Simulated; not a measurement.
Reactions of CH₈SiSn (`C[SiH2][SnH3]`).

Program: an electronic-structure code. Geometries: PBE0-D4/def2-TZVP. ΔE: electronic, gas phase. CCSD(T)/CBS adds triple-zeta CCSD(T) − MP2 to the extrapolated MP2 energy (def2 sets, frozen cores). This one scheme is used for every species. def2 core potentials past Kr. For Sn outer-core shells are correlated without core-valence functions, which leaves a few kJ/mol of doubt a bond. Each species was taken in one conformer, which may not be the lowest.

**Question.** Order these by ΔE at CCSD(T)/CBS, lowest first. (Best estimate.)
A. `C[SiH2][SnH3]` + `CO[SiH](O)F` → `CO[SiH](F)OC` + `[SiH3][SnH3]`
B. `C[SiH2][SnH3]` + `N=C(O)O` → `CN=C(O)O` + `[SiH3][SnH3]`
C. `C[SiH2][SnH3]` + `[BH2][AlH][OH]` → `[BH2][AlH][O][SiH2]C` + `[SnH4]`
D. `C[SiH2][SnH3]` + `CCO` → `CCO[SiH2]C` + `[SnH4]`
E. `C[SiH2][SnH3]` + `OC(F)(F)F` → `FC(F)(F)[O][SnH3]` + `C[SiH3]`
F. `C[SiH2][SnH3]` + `NCF` → `FC[NH][SnH3]` + `C[SiH3]`
G. `C[SiH2][SnH3]` + `[NH2][AlH2]` → `C[SiH2][NH][AlH2]` + `[SnH4]`

**Answer.** C (-83.9 kJ/mol), D (-64.5 kJ/mol), G (-27.1 kJ/mol), E (-15.7 kJ/mol), F (+33.0 kJ/mol), B (+67.5 kJ/mol), A (+96.7 kJ/mol).

Largest T1 diagnostic: 0.013, for `[SnH4]`.

Wall-clock times of runs on species here: PBE0-D4/def2-TZVP vibrational analysis (12 runs), 18 s to 2.8 min each. They ran on 2 to 4 threads of various AMD EPYC and Arm Neoverse processors (where recorded). Some shared hosts; development build.
